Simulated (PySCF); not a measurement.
Al(H)(Cl)2(HOMe) (CH5AlCl2O), SMILES CO.[Cl][AlH][Cl] (of its parts, which are bonded in the computed structure), neutral, multiplicity 1.

Geometry optimised at PBE-D3(BJ)/def2-SVP. The structure was generated by enumeration; whether it is a known compound was not checked.

All values below come from PBE-D3(BJ)/def2-SVP (PySCF 2.14.0).

Frequencies are harmonic and unscaled.

| mode | ν (cm⁻¹) | IR (km/mol) | moving atoms (share of kinetic energy) |
|---|---|---|---|
| 1 | 63 | 2.7 | H 40 %, C 24 %, O 16 %, Cl 14 % |
| 2 | 107 | 1.3 | H 49 %, Cl 27 %, C 16 % |
| 3 | 122 | 5.3 | H 49 %, C 22 %, Cl 22 % |
| 4 | 141 | 2.0 | Cl 67 %, Al 15 %, O 13 % |
| 5 | 212 | 17.3 | O 33 %, Cl 27 %, Al 19 %, H 16 % |
| 6 | 246 | 2.3 | O 36 %, C 21 %, H 17 %, Al 15 %, Cl 11 % |
| 7 | 413 | 50.0 | O 43 %, Al 39 %, H 10 % |
| 8 | 437 | 27.6 | Cl 51 %, Al 39 % |
| 9 | 524 | 75.6 | Al 50 %, Cl 34 %, H 14 % |
| 10 | 561 | 75.4 | H 90 %, Al 9 % |
| 11 | 611 | 221.6 | H 84 %, O 9 % |
| 12 | 654 | 185.9 | H 82 %, Al 15 % |
| 13 | 1009 | 68.7 | C 48 %, O 42 %, H 10 % |
| 14 | 1063 | 102.5 | H 87 % |
| 15 | 1133 | 0.2 | H 77 %, C 18 % |
| 16 | 1287 | 81.8 | H 76 %, C 14 %, O 10 % |
| 17 | 1411 | 2.3 | H 91 %, C 8 % |
| 18 | 1416 | 10.7 | H 95 % |
| 19 | 1426 | 22.3 | H 97 % |
| 20 | 1937 | 158.5 | H 96 % |
| 21 | 2990 | 21.4 | H 98 % |
| 22 | 3097 | 5.6 | H 90 %, C 10 % |
| 23 | 3120 | 2.5 | H 90 %, C 10 % |
| 24 | 3565 | 141.1 | H 94 % |
